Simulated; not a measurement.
Computed with an electronic-structure code on PBE0-D4/def2-TZVP structures; ΔE is electronic, products minus reactants. CCSD(T)/CBS is the MP2 limit (def2-TZVPP, def2-QZVPP) plus CCSD(T) − MP2 in def2-TZVPP, frozen cores. This one scheme is used for every species. Each species was taken in one conformer, which may not be the lowest.

Reaction (substitution at a C–B bond): `C#CBBC` + `N=CO` → `C#COC=N` + `BBC`

| level | ΔE (kcal/mol) |
| --- | --- |
| HF/CBS(def2) | 41.1 |
| MP2/CBS(def2) | 42.4 |

What does CCSD(T)/CBS give? (Best estimate.)

The program gave: +41.4 kcal/mol. The listed levels differ from it by -0.3, 1.0 kcal/mol.

Largest T1 diagnostic among the species: 0.015.

From BLYP to BHLYP (50 % exact exchange), in def2-TZVPP and without D4, ΔE moves by +1.0 kcal/mol. Leaving LDA and LC-ωPBE aside and taking each functional with its dispersion term where it has one, the values, not all of them listed here, spread over 2.3 kcal/mol, from revPBE-D4 to B97M-V. LDA lies −1.7 kcal/mol from PBE without D4. At CCSD(T), def2-SVP lies −2.4 kcal/mol from the extrapolated value and def2-TZVPP −0.8 kcal/mol.

CCSD(T)/CBS has its own doubt, a few kJ/mol and more with outer-core shells, so smaller differences from it don't rank the levels.

Wall-clock times of runs on species here (6 to 11 atoms): revPBE-D4/def2-TZVPP single point (4 runs), 0.75 to 5.5 s each; CCSD(T)/def2-QZVPP single point, 9.2 min. They ran on 2 threads of various Arm Neoverse and Intel Xeon processors. The hosts were shared, and the program was a development build.
